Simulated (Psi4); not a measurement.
Psi4 was given this input:
```
memory 2 GB

molecule {
0 1
  F    -1.77545476    0.25427526   -0.09105170
  C    -1.01701256   -0.81297217    0.17249041
  C     0.30510086   -0.78151982    0.18855004
  Cl    1.23400495    0.62624313   -0.12488641
  H    -1.60256976   -1.69877931    0.36969530
  H     0.87504871   -1.66887941    0.40659637
}

set basis def2-svp
set freeze_core true

energy('mp3')
print_variables()
```

Task: What does this run give for the number of basis functions, total energy, MP2 correlation energy, nuclear repulsion energy?

Result: 
```
Property                          Value
-------------------------  ------------
number of basis functions            70
total energy               -636.1144 Eh
MP2 correlation energy       -0.5781 Eh
nuclear repulsion energy    145.3714 Eh
```
